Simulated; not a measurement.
`[SiH3]SC1CO1` + NH₃ → `NC1CO1` + `[SiH3]S`  (substitution at a C–S bond)

Program: an electronic-structure code. Geometries: PBE0-D4/def2-TZVP. ΔE: electronic, gas phase. CCSD(T)/CBS adds triple-zeta CCSD(T) − MP2 to the extrapolated MP2 energy (def2 sets, frozen cores). This one scheme is used for every species. Functionals use def2-TZVPP. B3LYP here is the variant with VWN-RPA as its local correlation; programs differ in this. One conformer a species, not always the lowest.

| level | ΔE (kJ/mol) |
| --- | --- |
| PBE0-D4 | -3.6 |
| B3LYP-D4 | -2.9 |
| ωB97M-V | -4.8 |
| B2PLYP | -6.2 |
| HF/def2-TZVPP | -19.3 |
| SCS-MP2/def2-TZVPP | -2.4 |
| MP2/CBS(def2) | 5.4 |
| CCSD/CBS(def2) | -3.8 |

Problem. What does CCSD(T)/CBS give? (Estimate.)

Solution. The program gave: -0.3 kJ/mol. The listed levels differ from it by -3.3, -2.6, -4.5, -5.9, -19.0, -2.1, 5.7, -3.5 kJ/mol.

Largest T1 diagnostic among the species: 0.012.

The D4 term adds +7.6 kJ/mol with B3LYP and +4.3 kJ/mol with PBE0; it sums over pairs of atoms, weighted by their polarisabilities, and B3LYP, whose exchange is more repulsive, gets the larger term. In def2-TZVPP, CCSD(T) changes the Hartree–Fock value by +15.0 kJ/mol (the triples alone add +3.5 kJ/mol) and MP2 changes it by +20.7 kJ/mol.

CCSD(T)/CBS has its own doubt, a few kJ/mol and more with outer-core shells, so smaller differences from it don't rank the levels.

Wall times of runs on species here (4 to 11 atoms): PBE0-D4/def2-TZVPP single point (4 runs), 0.46 to 2.6 s each on 2 to 4 threads; PBE0-D4/def2-TZVP vibrational analysis (3 runs), 7.5 to 99 s each on 2 threads. They ran on various AMD EPYC and Arm Neoverse processors (where recorded). Some hosts were shared with other jobs. The program was a development build.
